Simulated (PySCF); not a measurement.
Run record: excited-state job, ZnMeEt, `C[CH2][Zn][CH3]`.

Method: TDDFT PBE0/def2-SVPD, vertical, gas phase, core orbitals frozen in the response (PySCF 2.14.0, density-fitted response routines). Geometry: PBE0-D3(BJ)/def2-SVP. The command runs a driver script over a list of jobs; the input below is this job's line of settings and its coordinates in Å.

Command:
```bash
OMP_NUM_THREADS=1 python probes_run.py task.json out
```

Input:
```
{"job": {"kind": "uv", "xc": "PBE0", "basis": "def2-SVPD", "ip": true, "nstates": 15}, "charge": 0, "multiplicity": 1}
Zn    -0.262383    -0.389990     0.709420
C     -0.269056    -0.419518     2.658072
H     -0.741335     0.486509     3.072946
H      0.754812    -0.470960     3.063827
H     -0.823944    -1.287817     3.049895
C     -0.249490    -0.362182    -1.249491
C      0.555501     0.771863    -1.883890
H     -1.298661    -0.315834    -1.594008
H      0.125745    -1.338352    -1.606251
H      0.524765     0.741226    -2.987135
H      0.180085     1.764615    -1.585440
H      1.619432     0.737669    -1.596956
```

Output:
```
coarse grid: 42760 points
cycle   1  E = -1897.6974437090  dE = -3.629e-01  |g| = 7.095e-01  |ddm| = 4.252e+00
cycle   2  E = -1897.6126048922  dE =  8.484e-02  |g| = 1.010e+00  |ddm| = 2.501e+00
cycle   3  E = -1897.7916638794  dE = -1.791e-01  |g| = 6.209e-02  |ddm| = 1.489e+00
cycle   4  E = -1897.7921851071  dE = -5.212e-04  |g| = 2.315e-02  |ddm| = 9.662e-02
cycle   5  E = -1897.7923131124  dE = -1.280e-04  |g| = 3.144e-03  |ddm| = 3.510e-02
cycle   6  E = -1897.7923152479  dE = -2.135e-06  |g| = 5.081e-04  |ddm| = 7.819e-03
final grid: 89640 points
cycle   7  E = -1897.7923173308  dE =  3.386e-09  |g| = 6.003e-04  |ddm| = 4.507e-03
cycle   8  E = -1897.7923172427  dE =  8.806e-08  |g| = 8.456e-04  |ddm| = 1.967e-03
cycle   9  E = -1897.7923174193  dE = -1.766e-07  |g| = 5.578e-05  |ddm| = 1.147e-03
cycle  10  E = -1897.7923174199  dE = -6.639e-10  |g| = 1.084e-05  |ddm| = 1.150e-04
converged SCF energy = -1897.7923174199

Static polarisability (au): isotropic 64.577, principal 52.908 56.314 84.509

Singlet excitations
state   eV       nm        f      main configurations
  1   5.4676    226.8   0.00114   H->L 0.97
  2   5.5509    223.4   0.00065   H->L+1 0.99
  3   6.1013    203.2   0.24294   H->L+2 0.95
  4   6.9919    177.3   0.04037   H->L+3 0.91
  5   7.4459    166.5   0.08465   H-1->L 0.94
  6   7.5638    163.9   0.09264   H-1->L+1 0.94
  7   7.5911    163.3   0.01890   H-1->L+2 0.85
  8   7.9036    156.9   0.09198   H->L+4 0.88
  9   8.0436    154.1   0.00404   H-2->L 0.97
 10   8.2296    150.7   0.00246   H->L+5 0.53, H-2->L+1 0.41
 11   8.2600    150.1   0.01318   H->L+6 0.85, H-2->L+2 0.09
 12   8.2830    149.7   0.02699   H-2->L+1 0.55, H->L+5 0.37
 13   8.3771    148.0   0.00243   H-2->L+2 0.85, H->L+6 0.10
 14   8.7437    141.8   0.00510   H->L+7 0.47, H-1->L+3 0.42
 15   8.8438    140.2   0.06425   H-3->L 0.82, H->L+7 0.12

Triplet excitations (Tamm-Dancoff, eV): 5.2263 5.3322 5.3474 6.6208
Vertical ionisation energy (delta-SCF) = 8.7598 eV
```

The SCF starts on a coarse grid where the log names one; the energy can jump when the final grid takes over, and dE then counts from the start density on the new grid. H and L stand for HOMO and LUMO; the number after each pair is its weight.

**Question.** Give the mean polarisability as a volume in Å³, and the ratio of the largest to the smallest principal value.

**Answer.** 64.577 au × 0.148185 = 9.57 Å³; 84.509/52.908 = 1.60.

**Question.** Which computed singlet has the largest oscillator strength, and what do all of them sum to?

**Answer.** State 3 at 6.10 eV (203 nm), f = 0.243; the 15 states sum to 0.692.

In short: HOMO -6.79 eV, LUMO -0.01 eV; lowest singlet 5.47 eV; lowest triplet 5.23 eV (Tamm–Dancoff); mean polarisability 64.6 au.

The run took 47 s wall (with the writing of density and orbital grids) on one thread of an Intel Xeon Platinum 8259CL at 2.50 GHz, shared host with 96 logical CPUs at a one-minute load of 55, and the process peaked at 0.74 GiB of memory.
Labels such as C1 count atoms from 1, the log's own numbers from 0.
